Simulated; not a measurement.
# Abstraction of Br: SiH2(CH3)Br + GeH2Br → SiH2(CH3) + GeH2Br2

Species: SiH2(CH3)Br, singlet; GeH2Br `[GeH2][Br]`, doublet; SiH2(CH3), doublet; GeH2Br2 `[Br][GeH2][Br]`, singlet. A radical takes Br: the energy is the difference in strength between the Si–Br bond broken and the Ge–Br bond made.

Shapes, held fixed at every level: PBE0-D4/def2-TZVP. Programs: an electronic-structure code. The zero-point and thermal change to 298 K, harmonic and unscaled (PBE0-D4/def2-TZVP), is -0.9 kJ/mol.

Estimate ΔH(298 K) of this reaction.

The highest level, CCSD(T)/def2-TZVPP, gives ΔH(298 K) = +50.6 kJ/mol; the levels span +46.9 to +56.9. The column of differences is taken from that level and isn't an error. No measured value is set beside it here. Open shells run unrestricted unless RO is named. Relativity is left out for Br, Ge unless named. Correlated rows may include outer-core shells of Br, Ge, which these sets cover unevenly. Core time is wall time times threads, on shared x86 and Arm servers, and rough.

```tsv
level	kind	ΔH(298 K) (kJ/mol)	less CCSD(T)/def2-TZVPP	core time (sum over the molecules)
PBE-D4/def2-TZVPP	GGA	+52.9	+2.3	18 s
B3LYP-D4/def2-TZVPP	global hybrid	+56.9	+6.3	29 s
BHLYP-D4/def2-TZVPP	global hybrid	+56.8	+6.2	23 s
PBE0-D4/def2-TZVPP	global hybrid	+52.7	+2.1	22 s
B2PLYP/def2-TZVPP	double hybrid	+55.9	+5.3	35 s
CCSD/def2-SVP	coupled cluster or CI	+46.9	-3.7	–
CCSD(T)/def2-TZVPP	coupled cluster or CI	+50.6	0.0	3.8 min
```

Run times: 32 timed runs behind this (inputs of 4 to 8 atoms) took 1.1 to 69 s of wall time each (median 3.2 s), on 2 to 4 threads (processor not recorded). Of these: PBE-D4/def2-TZVPP single point (4 runs), 1.1 to 3.4 s each; PBE0-D4/def2-TZVP vibrational analysis (4 runs), 29 to 69 s each. The times give a sense of scale, and aren't a controlled comparison. The program was a development build.
